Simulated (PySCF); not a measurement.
## [La(mal)]2+ relaxed at several levels

Computed with PySCF 2.14.0, PBE0, def2-SVP on the ligands, density fitting, scalar-relativistic core potentials, no spin-orbit coupling, vacuum. Each row is relaxed at its own level from the same template. Distances are means of the shortest metal–ligand contacts, charges and spins Mulliken's; removal energies are rigid, with the ligand's formal charge and no counterpoise, so too large; for an anion taken off a cation in vacuum most of it is the attraction of opposite charges, and multiply charged cations can part far more cheaply with an electron moved from ligand to metal. lcecp potentials hold a fixed number of 4f electrons in the core, out of states, spins and gaps. Ligands: mal malondialdehyde enolate.

```csv
level,basis on the metal,point group,M–mal (Å),charge on M (e),HOMO–LUMO gap (eV),removal of one mal (eV),"strongest infrared band, degenerate modes summed (cm⁻¹)",unstable modes (below −25 cm⁻¹)
PBE0,def2-SVP with ECP46,C2v,2.189,1.87,4.37,24.51,1575,0
```

Question: What does the calculation give for PBE0, lcecp-1-SVP with ECP46?

Answer: point group: C2v, M–mal (Å): 2.173, charge on M (e): 1.94, removal of one mal (eV): 24.60, strongest infrared band, degenerate modes summed (cm⁻¹): 1576, unstable modes (below −25 cm⁻¹): 0.
```xyz
9

La    0.0000    0.0000   -0.6604
O     1.3155    0.0000    1.0691
O    -1.3155    0.0000    1.0691
C     1.2198    0.0000    2.3645
C    -1.2198    0.0000    2.3645
C     0.0000    0.0000    3.0374
H     2.1727    0.0000    2.9163
H    -2.1727    0.0000    2.9163
H     0.0000    0.0000    4.1296
```

One start shape was tried for each, so a minimum needn't be the lowest isomer.

Run times: 8 timed runs behind this (inputs of 9 atoms) needed 0.1 s to 2.5 min of wall time each (median 29 s), on 2 threads of Arm Neoverse V1. The hosts were shared with other jobs.
